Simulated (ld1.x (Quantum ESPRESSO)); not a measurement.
## Pseudopotential generation for Yb: PAW, PBE, fully relativistic.

- Element: Yb
- Generator: ld1.x (Quantum ESPRESSO) 7.5
- Type: PAW
- Functional: PBE
- Relativity: fully relativistic
- Frozen core: [Kr] 4d10 5s2
- Valence charge: 22
- Reference configuration: 4f14 5p6 5d0 6s2 6p0
- Partial waves: 6s (bound): rcut 2.40, rcutus 2.85 bohr; 6s channel at 2.45 Ry: rcut 2.40, rcutus 2.85 bohr; 5p (bound): rcut 2.60, rcutus 2.95 bohr; 6p (bound, empty): rcut 2.60, rcutus 2.95 bohr; 5d (bound, empty): rcut 2.75, rcutus 3.00 bohr; 5d channel at 1.3 Ry: rcut 2.75, rcutus 3.00 bohr; 4f (bound): rcut 0.55, rcutus 0.65 bohr; 4f channel at 1.9 Ry: rcut 0.55, rcutus 0.65 bohr
- Local potential: all-electron potential smoothed inside 1.40 bohr (lloc = -1)
- Core correction: a·sin(br)/r model core inside 0.45 bohr
- Augmentation charge: BESSEL, radius 0.60 bohr

Open shells are filled in proportion to 2j + 1 (rel_dist='average').

All-electron outer shells of the reference configuration (PBE, scalar-relativistic, ld1.x):

```tsv
shell	level (eV)	outermost node (bohr)	outermost maximum (bohr)
4d	-177.93	0.24	0.49
5s	-54.92	0.58	1.07
5p	-27.42	0.62	1.24
6s	-3.92	1.47	3.28
4f	-3.01	–	0.49
6p	-1.11	1.81	4.66
5d	-0.67	0.70	2.12
```

Q: Does this generation succeed?

A: No. ld1.x (Quantum ESPRESSO) 7.5 stopped with "new_paw_hamiltonian: negative rho": the pseudo-density turned negative during the self-consistent test, most likely because a state had been found with a wrong node count and its wave set to zero before. Before that it printed "Warning: n=1, l=0 expected 0 nodes, found 1".

Timing: the run behind this lasted 1.4 s of wall time on one thread (processor not recorded).
